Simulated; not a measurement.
Total energies of BeMe(CF3) (C₂H₃BeF₃) from the program at r2SCAN-D4/def2-TZVPD, gas phase (1 Eh = 27.2114 eV = 2625.5 kJ/mol). The reference geometry is relaxed at PBE0-D4/def2-SVP.

Cartesian coordinates in Å:
```
Be 0.000 -0.063 0.032
C -0.125 -1.412 0.995
H 0.699 -2.127 0.820
H -1.067 -1.961 0.821
H -0.100 -1.154 2.070
C 0.123 1.359 -0.964
F 1.240 2.075 -0.713
F -0.915 2.204 -0.777
F 0.145 1.078 -2.284
```

```tsv
state	geometry	energy (Eh)
charge 0 singlet	reference	-392.28583
charge -1 doublet	reference	-392.26496
free Be atom (singlet)	–	-14.64790
free C atom (triplet)	–	-37.83299
free H atom (doublet)	–	-0.49993
free F atom (doublet)	–	-99.72844
```

Question: Work out the vertical electron affinity, to the doublet.

Answer: E(charge 0 singlet) − E(charge -1 doublet) = -392.28583 − (-392.26496) = -0.02087 Eh = -0.57 eV; negative, so the extra electron isn't bound.

Question: What is the binding energy per atom against free atoms?

Answer: Atoms: 1 × (-14.64790) + 2 × (-37.83299) + 3 × (-0.49993) + 3 × (-99.72844) = -390.99899 Eh. Binding: -390.99899 − (-392.28583) = 1.28684 Eh = 35.02 eV, or 3.89 eV for each of 9 atoms (no zero-point energy, no counterpoise term).

At r2SCAN-D4/def2-TZVPD the highest occupied level of the charge -1 doublet lies above zero (up to 2.21 eV). By energy differences it is unbound by 0.57 eV (vertical, to the charge 0 singlet, at r2SCAN-D4/def2-TZVPD) and held by the finite basis.

Of two timed runs behind this (r2SCAN-D4/def2-TZVPD single point; inputs of 9 atoms), the shorter took 2.9 s of wall time and the longer 28 s, on 4 threads of Arm Neoverse V2. Launch command: `dft run in.yaml --threads 4 --pin off --events-out ev --progress --plain --max-ram 3916MiB`. The hosts were shared, so the times are rough. The program was a development build.
